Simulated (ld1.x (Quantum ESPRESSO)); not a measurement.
**Pseudopotential generation for Np (Z = 93): TM, PBE, scalar-relativistic.**

* Element: Np (Z = 93)
* Generator: ld1.x (Quantum ESPRESSO) 7.5
* Type: norm-conserving Troullier–Martins (Kleinman–Bylander form)
* Functional: PBE
* Relativity: scalar-relativistic
* Frozen core: [Xe] 4f14
* Valence charge: 25
* Reference configuration: 5d10 5f4 6s2 6p6 6d1 7s1.75 7p0 (charge +0.25)
* Partial waves: 6s (bound): rc 1.35 bohr; 6p (bound): rc 2.80 bohr; 5d (bound): rc 1.25 bohr; 5f (bound): rc 1.30 bohr
* Local potential: all-electron potential smoothed inside 1.35 bohr (lloc = -2)
* Core correction: none

Occupied shells without a wave of their own: 6d, 7s. They enter only through the test configuration that unscreens the potential.

Question: Is a potential produced?

Answer: No. ld1.x (Quantum ESPRESSO) 7.5 stopped with "run_pseudo: Errors in PS-KS equation": the pseudo-atom solver did not find the valence states with the expected number of nodes, which is the usual sign of a ghost state. Before that it printed "Warning: n=2, l=0 expected 1 nodes, found 2".

Run time: the calculation behind this lasted 1.3 s of wall time on one thread (processor not recorded).
